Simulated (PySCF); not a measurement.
## Magnetic susceptibility: SMILES C/C=C/P=C/C(C)C, C$_{7}$H$_{13}$P

Cartesian coordinates in Å; atom numbers follow the order of the lines, from 1:
```xyz
21

C     4.3844    0.1620   -0.7159
C     3.2368   -0.0993    0.1968
C     1.9567    0.0088   -0.1511
P     0.6091   -0.3229    1.0052
C    -0.7137   -0.0280    0.0192
C    -2.1254   -0.1590    0.4916
C    -2.8567   -1.2247   -0.3289
C    -2.8450    1.1873    0.3767
H     5.0040   -0.7304   -0.8051
H     4.0399    0.4531   -1.7057
H     5.0120    0.9562   -0.3114
H     3.4961   -0.3951    1.2056
H     1.6886    0.3046   -1.1593
H    -0.5923    0.2739   -1.0156
H    -2.1214   -0.4662    1.5433
H    -2.8786   -0.9460   -1.3809
H    -2.3532   -2.1848   -0.2362
H    -3.8813   -1.3341    0.0203
H    -2.8669    1.5200   -0.6595
H    -2.3328    1.9410    0.9710
H    -3.8692    1.1005    0.7329
```

Method used: GIAO B3LYP/pcSseg-1 magnetisability, rotational g tensor and spin-rotation constants, non-relativistic, gas phase (PySCF). Geometry: GFN2-xTB.

What are the magnetisability and the molar susceptibility?

Isotropic -1427 × 10⁻³⁰ J/T², or -85.9 × 10⁻⁶ cm³/mol; principal values -1660, -1414, -1207 × 10⁻³⁰ J/T², anisotropy 393 × 10⁻³⁰ J/T² (root of half the summed squared differences of the principal values). The susceptibility is in cgs units.

Split it along the inertial axes a, b, c into diamagnetic and paramagnetic parts about the centre of mass, with the quadrupole moment.


```
axis  χ (10⁻⁶ cm³/mol)  diamagnetic (10⁻⁶ cm³/mol)  paramagnetic (10⁻⁶ cm³/mol)  summed x² of all electrons (Å²)  quadrupole Θ (D Å)
   a             -84.8                      -393.6                        308.9                            488.4               +8.98
   b            -100.0                     -2257.5                       2157.5                             49.1               -6.10
   c             -73.1                     -2280.4                       2207.4                             43.7               -2.88
```
Anisotropies 2χaa − χbb − χcc = +3.5 and 2χbb − χaa − χcc = -42.1 × 10⁻⁶ cm³/mol. Θ is traceless in Buckingham's convention.

And the rotational g tensor?


| axis | rotational constant (GHz) | g | nuclear part | electronic part |
| --- | --- | --- | --- | --- |
| a | 4.8508 | -0.0509 | 0.6530 | -0.7038 |
| b | 0.5881 | +0.0005 | 0.5966 | -0.5961 |
| c | 0.5837 | -0.0074 | 0.5979 | -0.6053 |

Asymmetric top; isotopes 12C, 1H, 31P; no vibrational averaging.

Time and hardware: the PySCF run behind this (21 atoms in its input) took 46 s of wall time on one thread of Arm Neoverse V1, with a peak memory of 1 GiB. The host was shared with other jobs.
